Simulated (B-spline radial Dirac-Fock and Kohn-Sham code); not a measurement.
U: L3-M23M23 lines in intermediate coupling

System: neutral uranium, configuration 1s2 2s2 2p6 3s2 3p6 3d10 4s2 4p6 4d10 4f14 5s2 5p6 5d10 5f3 6s2 6p6 6d1 7s2.

Method: relaxed Dirac-Fock hole states (ΔSCF) with Breit and QED corrections and a finite nucleus. Computed with an atomic code on a B-spline grid. The two-hole levels come from diagonalising the Coulomb interaction among the jj configurations; intensities are independent-particle Coulomb rates. Kinetic energies are from the vacuum level. The model has no electron correlation. Open outer shells are spectators and are not coupled to the holes.

| kinetic energy (eV) | J | leading jj holes (weight) | leading LS term (weight) |
| --- | --- | --- | --- |
| 6680.0 | 0 | M2M2 (1.00) | ³P0 (0.65) |
| 7571.4 | 2 | M2M3 (1.00) | ¹D2 (0.68) |
| 7583.7 | 1 | M2M3 (1.00) | ³P1 (1.00) |
| 8437.9 | 0 | M3M3 (1.00) | ¹S0 (0.65) |
| 8462.5 | 2 | M3M3 (1.00) | ³P2 (0.68) |

The intensity is shared as follows: 8462.5 eV 40.2 %, 7571.4 eV 32.9 %, 7583.7 eV 14.4 %, 8437.9 eV 12.5 %, 6680.0 eV 0.0 %.

The strongest line, by its leading LS label ³P2, lies at 8462.5 eV. The mean weight of the leading component is 1.00 in jj and 0.73 in LS coupling, so jj labels describe these levels better.
